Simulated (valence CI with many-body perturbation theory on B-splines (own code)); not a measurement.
**Valence orbitals of Mt38+**

Calculated by relativistic CI+MBPT: three valence electrons over a frozen Dirac-Fock core [Xe] 4f14, radial functions for each j: 9 s, 9 p, 10 d, 8 f, 5 g, 3 h, 1 i, with the one-electron correlation potential Σ1 (screened to all orders), the two-electron term Σ2, the three-electron term Σ3, Breit, model QED; selected single and double excitations, second order for the rest (own B-spline code, finite nucleus).

No measured spectrum was set against this ion. As an estimate, large intervals hold to a few tenths of a per cent, small ones and those within an open d or f shell to about a per cent. Only levels of the ground parity were solved; by the run's estimate the other parity begins above the list, which can be wrong where configurations are misplaced.

These are the spectroscopic orbitals of the CI (the correlating ones are not listed), shaped by the core and the other valence electrons. h is the expectation value of the core's Dirac-Fock operator, without the valence repulsion; Σ1 is computed up to l = 3 at one energy for each symmetry, that of its lowest orbital but kept below the first core excitation, so for empty shells it is not the orbital's own correlation shift; Breit and QED include the response of the core.

| Orbital | h (hartree) | Σ1 (cm⁻¹) | Breit (cm⁻¹) | QED (cm⁻¹) | ⟨r⟩ (bohr) |
| --- | --- | --- | --- | --- | --- |
| 6s1/2 | -41.456 | -16707 | 8325 | 6229 | 0.7680 |
| 7s1/2 | -27.563 | -6758 | 4449 | 3356 | 1.151 |
| 8s1/2 | -19.704 | -3597 | 2622 | 2019 | 1.611 |
| 6p1/2 | -39.511 | -16764 | 12537 | 1131 | 0.7854 |
| 7p1/2 | -26.486 | -7080 | 6866 | 629 | 1.177 |
| 8p1/2 | -19.041 | -3821 | 4028 | 384 | 1.646 |
| 6p3/2 | -35.99 | -11290 | 5153 | 1234 | 0.8668 |
| 7p3/2 | -24.548 | -5269 | 2940 | 710 | 1.272 |
| 8p3/2 | -17.854 | -2980 | 2170 | 442 | 1.757 |
| 5d3/2 | -52.884 | -21862 | 9719 | -991 | 0.5364 |
| 6d3/2 | -32.983 | -10933 | 4548 | -344 | 0.8961 |
| 7d3/2 | -22.829 | -5543 | 2591 | -187 | 1.323 |
| 5d5/2 | -51.569 | -19806 | 5898 | -383 | 0.5523 |
| 6d5/2 | -32.348 | -10822 | 2894 | -82.8 | 0.9151 |
| 7d5/2 | -22.468 | -5521 | 1716 | -40.3 | 1.346 |
| 5f5/2 | -44.084 | -38880 | 2478 | -998 | 0.5708 |
| 6f5/2 | -28.764 | -11753 | 1396 | -419 | 0.9592 |
| 5f7/2 | -43.734 | -33108 | 648 | -730 | 0.5773 |
| 6f7/2 | -28.581 | -11199 | 486 | -295 | 0.9664 |
| 5g7/2 | -36.608 |  | -411 | -549 | 0.5850 |
| 5g9/2 | -36.554 |  | -1231 | -476 | 0.5872 |

Among the shells of the start configuration 5d3, Σ1 is largest in size for 5d3/2, where it is 0.19 % of h.

Lowest root of each symmetry, sizes in configuration state functions:

| J | Parity | Roots | Reference | Variational | Second order | Change by selected CI (cm⁻¹) | Change by second order (cm⁻¹) |
| --- | --- | --- | --- | --- | --- | --- | --- |
| 1/2 | even | 2 | 37 | 3254 | 9785 | -2079 | -2 |
| 3/2 | even | 5 | 67 | 6279 | 15946 | -2389 | -2 |
| 5/2 | even | 5 | 81 | 7596 | 21384 | -1558 | -1 |
| 7/2 | even | 3 | 77 | 7313 | 24220 | -2085 | -3 |
| 9/2 | even | 3 | 66 | 6614 | 23580 | -2143 | -3 |
| 11/2 | even | 1 | 44 | 4544 | 21368 | -2196 | -4 |

The run behind this needed 80 s of wall time on one thread of Intel Xeon Platinum 8488C (Sapphire Rapids). The host was shared, so the time is rough.
